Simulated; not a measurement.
Relaxation of C2H5BO2 (10 atoms, charge 0, multiplicity 1), to a largest force component of 0.015 eV/Å in at most 40 steps.

These are results of an electronic-structure code, RKS revPBE-D4/STO-3G, not measurements.

```xyz
10
Properties=species:S:1:pos:R:3
C 0.034 -0.988 1.493
C 0.949 -0.699 0.595
O 0.750 0.066 -0.587
B -0.428 0.614 -1.115
O -0.487 1.397 -2.349
H 0.203 -1.522 2.357
H -0.991 -0.558 1.373
H 1.977 -1.082 0.786
H -1.535 0.383 -0.558
H -0.601 0.669 -3.043
```

Problem. Where does it end, and by what steps?

Solution. The run converged. The force dipped under the threshold on the way, but the program's further checks kept it going. Limits of this set-up: minimal basis. After 19 steps the energy has fallen by 1.518 eV; H9 moved furthest, 0.76 Å.

| step | energy less start (eV) | largest force component (eV/Å) | accepted |
| --- | --- | --- | --- |
| 0 | 0.0000 | 3.589 | yes |
| 1 | -0.4005 | 2.075 | yes |
| 2 | -0.5371 | 1.549 | yes |
| 3 | -0.7287 | 1.715 | yes |
| 4 | -0.9141 | 2.649 | yes |
| 5 | -1.3339 | 1.401 | yes |
| 6 | -1.4909 | 0.661 | yes |
| 7 | -1.4940 | 0.539 | yes |
| 8 | -1.4913 | 0.219 | no |
| 9 | -1.5103 | 0.256 | yes |
| 10 | -1.5084 | 0.361 | no |
| 11 | -1.5150 | 0.045 | yes |
| 12 | -1.5165 | 0.027 | yes |
| 13 | -1.5176 | 0.052 | yes |
| 14 | -1.5160 | 0.107 | no |
| 15 | -1.5182 | 0.008 | yes |
| 16 | -1.5183 | 0.024 | yes |
| 17 | -1.5183 | 0.025 | yes |
| 18 | -1.5183 | 0.017 | no |
| 19 | -1.5184 | 0.004 | yes |

```xyz
10
Properties=species:S:1:pos:R:3
C -0.043 -1.036 1.417
C 0.867 -0.646 0.494
O 0.611 -0.121 -0.806
B -0.550 0.639 -1.026
O -0.799 1.018 -2.332
H 0.294 -1.468 2.373
H -1.128 -0.930 1.262
H 1.959 -0.784 0.657
H -1.294 1.006 -0.185
H -0.044 0.600 -2.902
```

Whether the end is a true minimum wasn't checked by a vibrational analysis.

The run took 28 s on 1 thread of Intel(R) Xeon(R) Platinum 8488C (Sapphire Rapids), on a shared host, peak memory 0.19 GiB.
